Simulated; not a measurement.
Reactions of C3H7Cl3Si (`CC(C)[Si](Cl)(Cl)Cl`).

Isolated molecules relaxed with PBE0-D4/def2-TZVP; ΔE leaves out vibrations. CCSD(T)/CBS adds triple-zeta CCSD(T) − MP2 to the extrapolated MP2 energy (def2 sets, frozen cores). This one scheme is used for every species. Functionals use def2-TZVPP. No spin–orbit coupling; open shells (•) take unrestricted orbitals. Elements past krypton have def2 core potentials. For Se, Te outer-core shells are correlated without core-valence functions, which leaves a few kJ/mol of doubt a bond. Scalar relativity is left out up to krypton. One conformer a species, not always the lowest.

| reaction | ωB97X-V (kJ/mol) | CCSD(T)/CBS(def2) (kJ/mol) |
| --- | --- | --- |
| `CC(C)[Si](Cl)(Cl)Cl` + H₂Se → `Cl[Si](Cl)(Cl)[SeH]` + `CCC` | -43 | -47 |
| `CC(C)[Si](Cl)(Cl)Cl` + H₂S → `S[Si](Cl)(Cl)Cl` + `CCC` | -44 | -44 |
| `CC(C)[Si](Cl)(Cl)Cl` + `O[SiH3]` → `CC(C)O[SiH3]` + `Cl[SiH](Cl)Cl` | 73 | 79 |
| 2 `CC(C)[Si](Cl)(Cl)Cl` → `CC(C)[Si](Cl)(Cl)C(C)C` + `Cl[Si](Cl)(Cl)Cl` | 23 | 22 |
| `CC(C)[Si](Cl)(Cl)Cl` + H₂Te → `Cl[Si](Cl)(Cl)[TeH]` + `CCC` | -38 | -45 |
| `CC(C)[Si](Cl)(Cl)Cl` + `O[Si](F)(F)F` → `F[Si](F)(F)O[Si](Cl)(Cl)Cl` + `CCC` | -104 | -104 |
| `CC(C)[Si](Cl)(Cl)Cl` + `CCC` → `CC(C)[Si](Cl)(Cl)C(C)C` + HCl | 101 | 99 |
| `CC(C)[Si](Cl)(Cl)Cl` → `Cl[SiH](Cl)Cl` + `C=CC` | 158 | 148 |
| `CC(C)[Si](Cl)(Cl)Cl` + `C#CCO` → `C#C[Si](Cl)(Cl)Cl` + `CC(C)CO` | -15 | -22 |
| `CC(C)[Si](Cl)(Cl)Cl` → `C[CH]C`• + `Cl[Si](Cl)Cl`• | 384 | 390 |

Largest T1 diagnostic: 0.012, for `Cl[Si](Cl)Cl`•.

Wall-clock times of runs on species here (2 to 23 atoms): PBE0-D4/def2-TZVPP single point (22 runs), 0.2 to 18 s each on 2 to 6 threads, plus one NVIDIA H100 GPU for 3 of the runs; PBE0-D4/def2-TZVP vibrational analysis (20 runs), 1.5 s to 4.1 min each on 2 to 4 threads, plus one NVIDIA H100 GPU for 2 of the runs. They ran on various AMD EPYC, Arm Neoverse and Intel Xeon processors (where recorded). Some hosts and some GPUs were shared, so the times are rough. The program was a development build.
